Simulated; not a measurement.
Question: Name a neutral molecule of C, N, O, Se, Si and H with LUMO energy (PBE0/def2-TZVPP) between -0.25 and 0.05 eV and size of the dipole moment (ωB97M-V/def2-TZVPP) between 1.15 and 1.45 D (PBE0-D4/def2-TZVP geometry).

Answer: `O[Si]1([SeH])CN1` (-0.06 eV, 1.23 D). Other molecules can fit too; these were computed, each in one conformer that needn't be the lowest.

Wall-clock time of a run on this molecule: PBE0-D4/def2-TZVP relaxation, 78 s. It ran on 4 threads of Arm Neoverse V1. Shared host; development build.
